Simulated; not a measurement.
Ionisation ladder of americium, from Am LXXXIX to Am XCV. Each ion is in the ground configuration listed by NIST, and IE = E(next ion) - E(this ion), with E = 0 for the bare nucleus. Calculated with a radial shooting solver on a logarithmic mesh with Libxc functionals: Dirac Kohn-Sham, PBE, spin-unpolarised, spherical densities, finite nucleus; open shells fill j = l - 1/2 first; Fermi nuclear charge, rms radius 5.9048 fm.

| species | configuration | IE, Delta-SCF (eV) | <r> HOMO (bohr) | IE, NIST (eV) | kind | error (eV) |
|---|---|---|---|---|---|---|
| Am LXXXIX | [He] 2s2 2p3 | 28516 | 0.0522 | 28500 | theory | +15.7 |
| Am XC | [He] 2s2 2p2 | 33845 | 0.0419 | 33700 | theory | +144.9 |
| Am XCI | [He] 2s2 2p1 | 34405 | 0.0417 | 34300 | theory | +105.4 |
| Am XCII | [He] 2s2 | 35208 | 0.0519 | 35100 | theory | +107.8 |
| Am XCIII | [He] 2s1 | 35632 | 0.0517 | 35549 | theory | +82.4 |
| Am XCIV | [He] | 140601 | 0.0130 | 139770 | theory | +831.4 |
| Am XCV | 1s1 | 142290 | 0.0129 | 142154 | theory | +136.6 |

Reference values: NIST Atomic Spectra Database (exp. = measured, semi-emp. = semi-empirical, theory = theoretical value adopted there). Errors are taken from the NIST values before rounding. The ionisation energy per charge of the ion left behind rises most, in proportion, at Am XCIV ([He]), from 383.14 to 1495.8 eV. Spin polarisation and multiplet splitting are left out, so open shells lie too high by an amount that depends on their filling.

Beside tabulated values, note that spin-unpolarised runs miss the spin-polarisation part of the exchange energy of open shells.

Cost: 7 timed runs behind this took 0.01 to 0.03 s of wall time each (median 0.02 s), on one thread (processor not recorded).
